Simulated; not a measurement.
Ionisation ladder of thorium, from Th to Th21+. Each ion is in the ground configuration listed by NIST, and IE = E(next ion) - E(this ion). Method: Dirac Kohn-Sham, PBE, spin-unpolarised, spherical densities, point nucleus; open shells are shared between the two j in proportion to 2j + 1; computed with a radial shooting solver on a logarithmic mesh with Libxc functionals.

species       configuration  IE, Delta-SCF (eV)  -e(HOMO) (eV)   HOMO  <r> HOMO (bohr)  IE, NIST (eV)       kind  error (eV)
Th             [Rn] 6d2 7s2               6.188          2.878  6d5/2             3.23          6.307       exp.      -0.119
Th+            [Rn] 6d1 7s2              12.185          9.244  6d5/2             2.91           12.1       exp.      +0.085
Th2+           [Rn] 5f1 6d1              17.503         13.300  5f7/2             1.69          18.32  semi-emp.      -0.817
Th3+               [Rn] 5f1              29.032         22.242  5f7/2             1.60          28.65       exp.      +0.384
Th4+                   [Rn]              61.577         52.758  6p3/2             1.86             58     theory      +3.577
Th5+               [Hg] 6p5              73.883         64.678  6p3/2             1.82             69     theory      +4.783
Th6+               [Hg] 6p4              86.574         77.001  6p3/2             1.77             82     theory      +4.574
Th7+               [Hg] 6p3              99.610         89.683  6p3/2             1.74             95     theory      +4.610
Th8+               [Hg] 6p2              112.96         102.69  6p3/2             1.70            118     theory        -5.0
Th9+               [Hg] 6p1              126.61         115.99  6p3/2             1.67            133     theory        -6.4
Th10+                  [Hg]              169.02         161.07  6s1/2             1.41            165     theory        +4.0
Th11+    [Xe] 4f14 5d10 6s1              185.12         177.02  6s1/2             1.39            181     theory        +4.1
Th12+        [Xe] 4f14 5d10              265.51         250.41  5d5/2            0.907            262     theory        +3.5
Th13+         [Xe] 4f14 5d9              290.16         274.71  5d5/2            0.894            285     theory        +5.2
Th14+         [Xe] 4f14 5d8              315.30         299.50  5d5/2            0.883            310     theory        +5.3
Th15+         [Xe] 4f14 5d7              340.90         324.77  5d5/2            0.871            336     theory        +4.9
Th16+         [Xe] 4f14 5d6              366.94         350.49  5d5/2            0.860            362     theory        +4.9
Th17+         [Xe] 4f14 5d5              393.43         376.65  5d5/2            0.850            389     theory        +4.4
Th18+         [Xe] 4f14 5d4              420.32         403.23  5d5/2            0.840            424     theory        -3.7
Th19+         [Xe] 4f14 5d3              447.62         430.22  5d5/2            0.830            451     theory        -3.4
Th20+         [Xe] 4f14 5d2              475.31         457.61  5d5/2            0.821            480     theory        -4.7
Th21+         [Xe] 4f14 5d1              503.37         485.37  5d5/2            0.812            508     theory        -4.6

Reference values: NIST Atomic Spectra Database (exp. = measured, semi-emp. = semi-empirical, theory = theoretical value adopted there). Errors are taken from the NIST values before rounding. The ionisation energy per charge of the ion left behind rises most, in proportion, at Th4+ ([Rn]), from 7.258 to 12.315 eV. Against the entries that are not theoretical the mean signed error is -1.1 % and the largest -4.5 %. Spin polarisation and multiplet splitting are left out, so open shells lie too high by an amount that depends on their filling. Sharing an open shell by 2j + 1 raises it above the true ground level by a part of the spin-orbit splitting, which enters the differences from NIST.

Beside tabulated values, note that spin-unpolarised runs miss the spin-polarisation part of the exchange energy of open shells.

Run times: 23 timed runs behind this took 0.15 to 0.22 s of wall time each (median 0.17 s), on one thread (processor not recorded).
